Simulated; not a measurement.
```yaml
crystal:
  periodic: [false, false, false]
  atoms:
    - {symbol: Mo, position_ang: [-0.093820, 0.060716, 0.698680]}
    - {symbol: N, position_ang: [-0.309587, 0.200585, 2.331759]}
    - {symbol: N, position_ang: [1.868479, -0.046268, 0.427577]}
    - {symbol: C, position_ang: [2.437797, -0.170921, -0.907012]}
    - {symbol: C, position_ang: [2.900040, -0.017485, 1.453220]}
    - {symbol: H, position_ang: [3.118324, 0.681848, -1.145374]}
    - {symbol: H, position_ang: [1.648365, -0.189267, -1.688403]}
    - {symbol: H, position_ang: [3.032500, -1.109908, -1.015437]}
    - {symbol: H, position_ang: [2.444126, 0.079711, 2.455328]}
    - {symbol: H, position_ang: [3.515838, -0.949134, 1.433391]}
    - {symbol: H, position_ang: [3.600433, 0.838594, 1.298117]}
    - {symbol: N, position_ang: [-0.898699, 1.693672, -0.090332]}
    - {symbol: C, position_ang: [-0.897212, 1.911997, -1.529882]}
    - {symbol: C, position_ang: [-1.537497, 2.791281, 0.620556]}
    - {symbol: H, position_ang: [-1.934499, 2.008982, -1.932086]}
    - {symbol: H, position_ang: [-0.412595, 1.071234, -2.070668]}
    - {symbol: H, position_ang: [-0.346243, 2.843619, -1.804870]}
    - {symbol: H, position_ang: [-1.527581, 2.602757, 1.709547]}
    - {symbol: H, position_ang: [-1.014744, 3.758678, 0.424396]}
    - {symbol: H, position_ang: [-2.597418, 2.922540, 0.293580]}
    - {symbol: N, position_ang: [-1.039665, -1.602606, 0.174281]}
    - {symbol: C, position_ang: [-1.768857, -2.511333, 1.046121]}
    - {symbol: C, position_ang: [-1.064062, -2.049092, -1.211997]}
    - {symbol: H, position_ang: [-2.838758, -2.597520, 0.737082]}
    - {symbol: H, position_ang: [-1.733828, -2.153577, 2.091183]}
    - {symbol: H, position_ang: [-1.336136, -3.540384, 1.009346]}
    - {symbol: H, position_ang: [-0.502661, -1.356420, -1.874880]}
    - {symbol: H, position_ang: [-0.604965, -3.060738, -1.326691]}
    - {symbol: H, position_ang: [-2.107067, -2.111560, -1.606561]}
basis:
  gaussian: {orbitals: def2-TZVP, fitting: {mean_field: def2-universal-jkfit}}
total_charge: 1
magnetization: {spin_polarized: true, initial_magnetization: 1}
hamiltonian: {xc: {name: r2SCAN0}, dispersion: d4}
```

```sh
$ dft run in.yaml --threads 2 --pin off --events-out ev --progress --plain --max-ram 32768MiB --backend cuda --devices 0, --max-vram 18GiB
```

Shortened log:

```
Functional definition: r2SCAN0
1337 factors; integrals over basis functions are off by at most 1.2e0 eV
mean field evaluation 1: about -14293.6816 eV, gradient 8.2e1 eV
mean field evaluation 2: about -14200.9276 eV, gradient 1.8e2 eV
mean field evaluation 4: about -14319.3550 eV, gradient 2.3e1 eV
mean field evaluation 8: about -14321.4956 eV, gradient 5.9e-1 eV
mean field evaluation 16: about -14321.5128 eV, gradient 2.3e-2 eV
mean field evaluation 32: about -14321.2332 eV, gradient 1.5e0 eV
mean field -14321.51282158 eV, -526.3058887231 hartree, gradient 4.9e-5 eV, S^2 0.906891; 2 other end points of the search recorded, 0 dependent functions left out
reference -14321.51284261 eV, -526.3058894959 hartree; 48, 47 occupied and 410, 411 virtual orbitals, 1337 factors
Total energy: -14321.78437527 eV, -526.3158681371 hartree
```

It took 11 s on 2 threads of AMD EPYC 7R13 on a shared host and a share (18 GiB) of an NVIDIA H100 80GB HBM3, peak host memory 1.1 GiB.

In the def2 sets Mo takes a core potential; there is no spin–orbit coupling. The charge 1 doublet is spin-contaminated (final ⟨S²⟩ up to 0.91, 0.75 for a pure state).
